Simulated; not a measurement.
Exchange energies: the exact (Fock) value of the Kohn-Sham orbitals and density-functional approximations, as 100 (|E| - |E exact|)/|E exact|, negative where the magnitude is too small. Species: Tl+ [Hg]; Am65+ [Ar] 3d10 4s2; Rg [Rn] 5f14 6d10 7s1; Xe [Xe]; Sb4+ [Kr] 4d10 5s1. All-electron calculation, non-relativistic Kohn-Sham, LDA (Slater exchange, Perdew-Wang correlation), spin-polarised, spherical densities, point nucleus. Program: a radial shooting solver on a logarithmic mesh with Libxc functionals. Every spin shell is full or empty, so the densities are truly spherical. Functionals are evaluated on that one density, not self-consistently.

\begin{tabular}{lrrrrr}
functional & Tl+ & Am65+ & Rg & Xe & Sb4+ \\ \hline
exact (hartree) & -351.778 & -297.198 & -586.797 & -178.945 & -162.594 \\
LDA & -3.76 & -5.08 & -3.29 & -4.71 & -4.85 \\
PBE & -0.33 & -0.51 & -0.35 & -0.43 & -0.45 \\
WC & -0.60 & -1.00 & -0.56 & -0.84 & -0.88 \\
SOGGA & -1.78 & -2.40 & -1.60 & -2.23 & -2.28 \\
B86b & +0.02 & -0.08 & -0.05 & -0.02 & -0.03 \\
MS2 & -0.65 & -0.73 & -0.70 & -0.62 & -0.61 \\
TASK & -1.80 & -2.21 & -1.61 & -2.20 & -2.20 \\
MVS & +0.08 & -0.13 & 0.00 & +0.05 & +0.07 \\
\end{tabular}

Run times: 5 timed runs behind this took 0.15 to 0.4 s of wall time each (median 0.23 s), on one thread (processor not recorded).
